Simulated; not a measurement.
Reactions of CH₇N₃W, SMILES `[CH3][W](=[NH])(=[NH])[NH2]`.

Program: an electronic-structure code. Geometries: PBE0-D4/def2-TZVP. ΔE: electronic, gas phase. CCSD(T)/CBS is the MP2 limit (def2-TZVPP, def2-QZVPP) plus CCSD(T) − MP2 in def2-TZVPP, frozen cores. This one scheme is used for every species. Functionals use def2-TZVPP. Elements past krypton have def2 core potentials. For W outer-core shells are correlated without core-valence functions, which leaves a few kJ/mol of doubt a bond. Each species was taken in one conformer, which may not be the lowest.

| reaction | CCSD(T)/def2-SVP (kJ/mol) | CCSD/CBS(def2) (kJ/mol) | revPBE-D4 (kJ/mol) | B2PLYP (kJ/mol) |
| --- | --- | --- | --- | --- |
| `[CH3][W](=[NH])(=[NH])[NH2]` + NH₃ → `[NH]=[W](=[NH])([NH2])[NH2]` + CH₄ | -77 | -70 | -74 | -76 |
| `[CH3][W](=[NH])(=[NH])[NH2]` + HCl → `[CH3][W](=[NH])(=[NH])[Cl]` + NH₃ | -56 | -60 | -62 | -66 |
| `[CH3][W](=[NH])(=[NH])[NH2]` + HCl → `[NH]=[W](=[NH])([NH2])[Cl]` + CH₄ | -149 | -143 | -150 | -156 |
| `[CH3][W](=[NH])(=[NH])[NH2]` + CH₄ → `[CH3][W]([CH3])(=[NH])=[NH]` + NH₃ | 115 | 101 | 100 | 105 |
| `[CH3][W](=[NH])(=[NH])[NH2]` + H₂O → `[CH3][W](=[NH])(=[NH])[OH]` + NH₃ | -25 | -21 | -25 | -28 |
| `[CH3][W](=[NH])(=[NH])[NH2]` + H–F → `[CH3][W](=[NH])(=[NH])[F]` + NH₃ | -58 | -50 | -58 | -60 |
| `[CH3][W](=[NH])(=[NH])[NH2]` + H₂O → `[NH]=[W](=[NH])([NH2])[OH]` + CH₄ | -109 | -96 | -106 | -110 |
| `[CH3][W](=[NH])(=[NH])[NH2]` + H–F → `[NH]=[W](=[NH])([NH2])[F]` + CH₄ | -148 | -130 | -143 | -148 |

(1) Give the CCSD(T)/CBS values in the same order. (Best estimate.)

Largest T1 diagnostic: 0.020, for `[CH3][W]([CH3])(=[NH])=[NH]`.

Results:

(1) The calculation gave: -70, -62, -146, 102, -20, -47, -96, -129 kJ/mol.

Wall-clock times of runs on species here (2 to 13 atoms): CCSD(T)/def2-QZVPP single point (5 runs), 0.75 to 10 s each on 2 threads; PBE0-D4/def2-TZVPP single point (14 runs), 0.15 to 5.5 s each on 2 to 4 threads; MP2/def2-QZVPP single point (9 runs), 17 to 39 s each on 4 threads; CCSD(T)/def2-TZVPP single point (14 runs), 0.25 s to 27 min each on 2 to 4 threads. They ran on various AMD EPYC, Arm Neoverse and Intel Xeon processors (where recorded). Some hosts were shared, so the times are rough. The program was a development build.
